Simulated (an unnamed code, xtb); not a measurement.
One start relaxed at several levels (xtb for GFN2-xTB, else the unnamed code in def2-TZVP; correlated levels with the program's default frozen cores; the unnamed code runs restricted): BH2(OH), start shape: pyramidal, angles summing to 284°.

```xyz
5

B     -0.1003     0.5839     0.5554
H     -0.3484     0.9131    -0.5606
H     -1.0981    -0.0497     0.6902
O      0.7625    -0.6352     0.1343
H      0.7845    -0.8121    -0.8193
```
Charge 0, spin multiplicity 1.

Bonds are judged by distance (1.2 times the sum of covalent radii, 1.32 for bridging hydrogen, 1.5 where pieces are held stiffly; atoms across a flat four-ring of two O, N, S or halogen bridges, and doubly bridged s-block atoms, are not joined).

```json
[
 {"level": "GFN2-xTB", "first stationary point": "minimum", "lowering from it (kcal/mol)": "0.0", "final structure": "same bonds, trigonal planar", "point group": "Cs", "B–O bonds (Å)": "1.325", "B–H bonds (Å)": "1.172 to 1.181", "O–H bonds (Å)": "0.958", "lowest mode (cm⁻¹)": "794", "rough cost (core-s, shared machine)": "-"},
 {"level": "HF", "first stationary point": "minimum", "lowering from it (kcal/mol)": "0.0", "final structure": "same bonds, trigonal planar", "point group": "Cs", "B–O bonds (Å)": "1.341", "B–H bonds (Å)": "1.190 to 1.196", "O–H bonds (Å)": "0.941", "lowest mode (cm⁻¹)": "770", "rough cost (core-s, shared machine)": "9"},
 {"level": "CAM-B3LYP", "first stationary point": "minimum", "lowering from it (kcal/mol)": "0.0", "final structure": "same bonds, trigonal planar", "point group": "Cs", "B–O bonds (Å)": "1.346", "B–H bonds (Å)": "1.191 to 1.197", "O–H bonds (Å)": "0.962", "lowest mode (cm⁻¹)": "784", "rough cost (core-s, shared machine)": "20"},
 {"level": "MP2", "first stationary point": "minimum", "lowering from it (kcal/mol)": "0.0", "final structure": "same bonds, trigonal planar", "point group": "Cs", "B–O bonds (Å)": "1.358", "B–H bonds (Å)": "1.191 to 1.197", "O–H bonds (Å)": "0.965", "lowest mode (cm⁻¹)": "782", "rough cost (core-s, shared machine)": "20"},
 {"level": "CCSD(T)", "first stationary point": "minimum", "lowering from it (kcal/mol)": "0.0", "final structure": "same bonds, trigonal planar", "point group": "Cs", "B–O bonds (Å)": "1.358", "B–H bonds (Å)": "(withheld)", "O–H bonds (Å)": "0.965", "lowest mode (cm⁻¹)": "(withheld)", "rough cost (core-s, shared machine)": "200"}
]
```

### Question
Estimate the withheld CCSD(T) entries.

### Answer

- CCSD(T), B–H bonds (Å): 1.194 to 1.200
- CCSD(T), lowest mode (cm⁻¹): 778
